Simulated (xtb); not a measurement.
H9Si4, charge +1, singlet, from a rough starting geometry (a state made from the parent by changing its charge); GFN2-xTB run with xtb.

Input for xtb:
```
$ xtb mol.xyz --gfn 2 --chrg 1 --opt vtight --json

# file mol.xyz
13

Si     2.46944766     1.54239099    -0.17813706
Si     1.21178606    -0.45556469    -0.21876225
Si    -0.76879829    -1.35639193     0.63525984
Si    -2.67234376    -0.14630323    -0.12585141
H      3.83595218     1.38210215    -0.73376586
H      2.53680179     2.06826969     1.22028261
H      1.75577204     2.44125917    -1.03116049
H      1.92232917    -1.39919634    -1.13464546
H     -0.70980611    -2.79291415     0.22273080
H     -0.59111453    -1.30631693     2.17983058
H     -3.82771157    -0.48046487     0.76984756
H     -2.30379175     1.25859801    -0.08894376
H     -2.97170898    -0.59982216    -1.48761071
```

Output, abridged:

```
   ID    Z sym.   atoms
    1   14 Si     1-4
    2    1 H      5-13

           -------------------------------------------------
          |                Calculation Setup                |
           -------------------------------------------------

           -------------------------------------------------
          |                 G F N 2 - x T B                 |
           -------------------------------------------------

          ...................................................
          :                      SETUP                      :
          :.................................................:
          :  # basis functions                  49          :
          :  # atomic orbitals                  45          :
          :  # shells                           21          :
          :  # electrons                        24          :
          :  max. iterations                   250          :
          :  Hamiltonian                  GFN2-xTB          :
          :  restarted?                      false          :
          :  GBSA solvation                  false          :
          :  PC potential                    false          :
          :  electronic temp.          300.0000000     K    :
          :  accuracy                    1.0000000          :
          :  -> integral cutoff          0.2500000E+02      :
          :  -> integral neglect         0.1000000E-07      :
          :  -> SCF convergence          0.1000000E-05 Eh   :
          :  -> wf. convergence          0.1000000E-03 e    :
          :  Broyden damping             0.4000000          :
          :  net charge                          1          :
          :  unpaired electrons                  0          :
          ...................................................

 iter      E             dE          RMSdq      gap      omega  full diag
   1    -11.0152322 -0.110152E+02  0.834E+00    1.80       0.0  T
   2    -11.1349266 -0.119694E+00  0.636E+00    1.34       1.0  T
   3    -11.1373259 -0.239925E-02  0.322E+00    1.62       1.0  T
   4    -11.1320769  0.524897E-02  0.170E+00    1.31       1.0  T
   5    -11.1392451 -0.716818E-02  0.490E-01    1.66       1.0  T
   6    -11.1389302  0.314852E-03  0.362E-01    1.62       1.0  T
   7    -11.1392740 -0.343777E-03  0.104E-01    1.69       1.0  T
   8    -11.1392938 -0.197395E-04  0.425E-02    1.71       1.0  T
   9    -11.1392949 -0.112559E-05  0.254E-02    1.70       1.1  T
  10    -11.1392956 -0.721817E-06  0.840E-03    1.70       3.3  T
  11    -11.1392959 -0.317339E-06  0.343E-03    1.70       8.1  T
  12    -11.1392959 -0.459361E-09  0.133E-03    1.70      20.9  T
  13    -11.1392959 -0.292777E-08  0.526E-04    1.70      52.8  T
  14    -11.1392959  0.109049E-09  0.378E-04    1.70      73.4  T

   *** convergence criteria satisfied after 14 iterations ***

         :::::::::::::::::::::::::::::::::::::::::::::::::::::
         ::                     SUMMARY                     ::
         :::::::::::::::::::::::::::::::::::::::::::::::::::::
         :: total energy             -11.052636826549 Eh    ::
         :: gradient norm              0.046995460403 Eh/a0 ::
         :: HOMO-LUMO gap              1.703553295389 eV    ::
         ::.................................................::
         :: SCC energy               -11.139273168883 Eh    ::
         :: -> isotropic ES            0.109246243813 Eh    ::
         :: -> anisotropic ES         -0.013592237434 Eh    ::
         :: -> anisotropic XC         -0.005867088616 Eh    ::
         :: -> dispersion             -0.008620907633 Eh    ::
         :: repulsion energy           0.086636342334 Eh    ::
         :: add. restraining           0.000000000000 Eh    ::
         :: total charge               1.000000000000 e     ::
         :::::::::::::::::::::::::::::::::::::::::::::::::::::

      -----------------------------------------------------------
     |                   =====================                   |
     |                        A N C O P T                        |
     |                   =====================                   |
     |               Approximate Normal Coordinate               |
     |                Rational Function Optimizer                |
      -----------------------------------------------------------
      -----------------------------------------------------------
     |                   =====================                   |
     |                        A N C O P T                        |
     |                   =====================                   |
     |               Approximate Normal Coordinate               |
     |                Rational Function Optimizer                |
      -----------------------------------------------------------

          ...................................................
          :                      SETUP                      :
          :.................................................:
          :   optimization level         verytight          :
          :   max. optcycles                   260          :
          :   ANC micro-cycles                  20          :
          :   degrees of freedom                33          :
          :.................................................:
          :   RF solver                   davidson          :
          :   write xtbopt.log                true          :
          :   linear?                        false          :
          :   energy convergence         0.1000000E-06 Eh   :
          :   grad. convergence          0.2000000E-03 Eh/α :
          :   maxmium RF displ.          1.0000000          :
          :   Hlow (freq-cutoff)         0.1000000E-01      :
          :   Hmax (freq-cutoff)         5.0000000          :
          :   S6 in model hess.         20.0000000          :
          ...................................................

generating ANC from exact Hessian ...
Using Lindh-Hessian (1995)
[...]
 * total energy  :   -11.0597147 Eh     change       -0.3995561E-05 Eh
 * total energy  :   -11.0597158 Eh     change       -0.1043430E-05 Eh
 * total energy  :   -11.0597116 Eh     change        0.4155021E-05 Eh
 * total energy  :   -11.0597169 Eh     change       -0.5274216E-05 Eh
 * total energy  :   -11.0597174 Eh     change       -0.5234306E-06 Eh
 * total energy  :   -11.0597176 Eh     change       -0.2029512E-06 Eh
 * total energy  :   -11.0597185 Eh     change       -0.8844070E-06 Eh
 * total energy  :   -11.0597188 Eh     change       -0.3395250E-06 Eh
 * total energy  :   -11.0597192 Eh     change       -0.3210799E-06 Eh
 * total energy  :   -11.0597202 Eh     change       -0.1047001E-05 Eh
 * total energy  :   -11.0597202 Eh     change       -0.3179490E-07 Eh
 * total energy  :   -11.0597203 Eh     change       -0.7166462E-07 Eh
   *** GEOMETRY OPTIMIZATION CONVERGED AFTER 124 ITERATIONS ***
         :: total energy             -11.059720315465 Eh    ::
[...]
         ::.................................................::
         :: SCC energy               -11.153429676909 Eh    ::
         :: -> isotropic ES            0.107695715701 Eh    ::
         :: -> anisotropic ES         -0.014142083190 Eh    ::
         :: -> anisotropic XC         -0.008979925440 Eh    ::
         :: -> dispersion             -0.008518667193 Eh    ::
         :: repulsion energy           0.093709361444 Eh    ::
         :: add. restraining           0.000000000000 Eh    ::
         :: total charge               1.000000000000 e     ::
         :::::::::::::::::::::::::::::::::::::::::::::::::::::

           -------------------------------------------------
          |                Property Printout                |
           -------------------------------------------------

    * Orbital Energies and Occupations

         #    Occupation            Energy/Eh            Energy/eV
      -------------------------------------------------------------
         1        2.0000           -0.9430404             -25.6614
         2        2.0000           -0.8887881             -24.1852
         3        2.0000           -0.8181028             -22.2617
         4        2.0000           -0.7496583             -20.3992
         5        2.0000           -0.5762074             -15.6794
         6        2.0000           -0.5752794             -15.6541
         7        2.0000           -0.5717123             -15.5571
         8        2.0000           -0.5614180             -15.2770
         9        2.0000           -0.5601692             -15.2430
        10        2.0000           -0.5599908             -15.2381
        11        2.0000           -0.5333038             -14.5119
        12        2.0000           -0.5115240             -13.9193 (HOMO)
        13                         -0.4454917             -12.1224 (LUMO)
        14                         -0.4027930             -10.9606
        15                         -0.3597261              -9.7886
        16                         -0.3546659              -9.6510
        17                         -0.3494621              -9.5093
        18                         -0.3371731              -9.1749
        19                         -0.3359493              -9.1416
        20                         -0.3176219              -8.6429
        21                         -0.3083823              -8.3915
        22                         -0.3037033              -8.2642
        23                         -0.2922506              -7.9525
       ...                                ...                  ...
        45                          0.8878046              24.1584
      -------------------------------------------------------------
                  HL-Gap            0.0660323 Eh            1.7968 eV
             Fermi-level           -0.4785078 Eh          -13.0209 eV

     #   Z          covCN         q      C6AA      α(0)
     1  14 Si       3.668     0.415    99.489    19.115
     2  14 Si       2.751     0.391   179.523    29.423
     3  14 Si       3.671     0.339   101.406    19.297
     4  14 Si       3.678     0.408    99.596    19.121
     5   1 H        0.917    -0.023     3.488     2.921
     6   1 H        0.918    -0.050     4.091     3.163
     7   1 H        0.917    -0.047     4.023     3.137
     8   1 H        0.915    -0.063     4.432     3.293
     9   1 H        0.914    -0.079     4.887     3.458
    10   1 H        0.915    -0.079     4.869     3.451
    11   1 H        0.919    -0.057     4.274     3.233
    12   1 H        0.918    -0.078     4.842     3.442
    13   1 H        0.918    -0.078     4.851     3.445

 Mol. C6AA /au·bohr⁶  :       3834.148972
 Mol. C8AA /au·bohr⁸  :     185812.906094
 Mol. α(0) /au        :        116.499165

Wiberg/Mayer (AO) data.
largest (>0.10) Wiberg bond orders for each atom

 ---------------------------------------------------------------------------
     #   Z sym  total        # sym  WBO       # sym  WBO       # sym  WBO
 ---------------------------------------------------------------------------
     1  14 Si   3.613 --     2 Si   0.881     6 H    0.881     7 H    0.879
                             5 H    0.868
     2  14 Si   3.058 --     8 H    0.927     3 Si   0.906     1 Si   0.881
     3  14 Si   3.641 --     2 Si   0.906    10 H    0.877     9 H    0.877
                             4 Si   0.774
     4  14 Si   3.605 --    13 H    0.893    12 H    0.893    11 H    0.890
                             3 Si   0.774
     5   1 H    0.991 --     1 Si   0.868
     6   1 H    0.997 --     1 Si   0.881
     7   1 H    0.997 --     1 Si   0.879
     8   1 H    0.996 --     2 Si   0.927
     9   1 H    0.993 --     3 Si   0.877
    10   1 H    0.994 --     3 Si   0.877
    11   1 H    0.995 --     4 Si   0.890
    12   1 H    0.994 --     4 Si   0.893
    13   1 H    0.994 --     4 Si   0.893
 ---------------------------------------------------------------------------

Topologies differ in total number of bonds
Writing topology from bond orders to xtbtopo.mol

molecular dipole:
                 x           y           z       tot (Debye)
 q only:        0.851       0.378      -0.108
   full:        0.526       0.270      -0.224       1.608
molecular quadrupole (traceless):
                xx          xy          yy          xz          yz          zz
 q only:       15.274      10.698      -5.222      -2.437      -0.863     -10.052
  q+dip:       17.090      12.167      -5.996      -3.218      -1.234     -11.094
   full:       15.206      10.101      -3.926      -2.780      -0.458     -11.279

optimized geometry written to: xtbopt.xyz

           -------------------------------------------------
          | TOTAL ENERGY              -11.059720315465 Eh   |
          | GRADIENT NORM               0.000191356874 Eh/α |
          | HOMO-LUMO GAP               1.796830705950 eV   |
           -------------------------------------------------
```
